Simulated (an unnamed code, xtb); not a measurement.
Relaxing a trial structure of CH5F2GeO+

The starting geometry of this gas-phase singlet has its atoms placed at random.

| atom | x (Å) | y (Å) | z (Å) |
| --- | --- | --- | --- |
| C | -1.1718 | 2.0362 | -0.8753 |
| F | -0.9511 | 0.9170 | -1.3309 |
| F | 1.8290 | -0.8110 | -0.5762 |
| Ge | -0.2490 | -0.2609 | -0.2875 |
| O | 1.4033 | 1.7509 | -0.2929 |
| H | 1.2315 | -0.4133 | -0.1154 |
| H | 0.1242 | -1.0257 | 1.1371 |
| H | -1.5840 | -0.2583 | -0.8889 |
| H | -0.6154 | 1.2116 | 1.0620 |
| H | -0.5464 | -1.9209 | 0.0836 |

Task: One run relaxed it with r2SCAN-D4/def2-SVP. What is a likely outcome?

Result: It loosens into CH2FGeO + FH + H2, which stay close as a complex (formulas without charges). Distances that change by over a tenth: Ge4–O5 (2.60 → 2.25 Å). Contacts that open: C1–F2 (1.23 → 3.77 Å), Ge4–H6 (1.50 → 3.54 Å), Ge4–H7 (1.66 → 2.28 Å), Ge4–H10 (1.73 → 2.27 Å). Contacts that close: C1–O5 (2.66 → 1.14 Å), Ge4–H9 (2.03 → 1.51 Å), H7–H10 (1.54 → 0.77 Å).

The energy falls by 22.02 eV over 51 steps:

```json
{"step": "1", "E − E(last) (eV)": "22.023"}
{"step": "7", "E − E(last) (eV)": "4.179"}
{"step": "12", "E − E(last) (eV)": "1.891"}
{"step": "18", "E − E(last) (eV)": "1.293"}
{"step": "23", "E − E(last) (eV)": "0.273"}
{"step": "29", "E − E(last) (eV)": "0.035"}
{"step": "34", "E − E(last) (eV)": "0.005"}
{"step": "40", "E − E(last) (eV)": "0.000"}
{"step": "45", "E − E(last) (eV)": "0.000"}
{"step": "51", "E − E(last) (eV)": "0.000"}
```

Final geometry (Å):

```csv
atom,x (Å),y (Å),z (Å)
C,0.2755,2.7968,-1.7571
F,-2.2214,0.4660,-0.1499
F,2.0301,0.2404,-0.5016
Ge,-0.5860,-0.0199,-0.0649
O,-0.0571,1.8575,-1.1933
H,2.9239,-0.0232,-0.5078
H,-1.0232,-1.9398,1.0842
H,-0.2106,-0.9318,-1.2062
H,0.0746,0.4436,1.2094
H,-1.7356,-1.6642,1.0029
```

From the same start GFN2-xTB ends elsewhere, in pieces: CH2FGeO + FH + H2.

From so rough a start the end depends on the optimiser's path, so another program may land elsewhere. The end wasn't checked by frequencies. Run with the unnamed code, 71 s on 2 threads of Intel(R) Xeon(R) 6975P-C (Granite Rapids), on a shared host.
